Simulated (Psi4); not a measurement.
rhenium atom (Re), sextet (core potentials on Re). Base run: PBE0/def2-SVP (Psi4 1.11).

Here is a job for Psi4.
```
memory 2 GB

molecule {
0 6
  Re    0.00000000    0.00000000    0.00000000
}

set basis def2-svp
set reference uks

energy('pbe0')
print_variables()
```

The base run was repeated with changes; each row names its change, and settings that it needs were set with it.

```
change                         ΔE vs base (eV)   <S^2>  SCF cycles
-----------------------------  ---------------  ------  ----------
base                                      0.00   8.766          12
charge = -1; multiplicity = 1             3.02   0.000           9
charge = 0; multiplicity = 8              2.80  15.751           7
charge = 0; multiplicity = 10            48.73  24.750           7
charge = 2; multiplicity = 6             24.11   8.751           6
charge = 1; multiplicity = 3             11.01   2.963          18
charge = 0; multiplicity = 4              1.53   4.760          12
charge = 1; multiplicity = 1             12.82   0.000          14
```

Open shells are given as the SCF converged; they aren't shown to be the lowest states, and a large step between rows can be another state.

All states are at the same geometry, so the differences are vertical. Another spin state of an ion may lie lower. Anions depend strongly on diffuse functions, and one that lies above the neutral species isn't bound at this level. A row whose <S^2> is well above S(S+1) is a mixture of spin states.
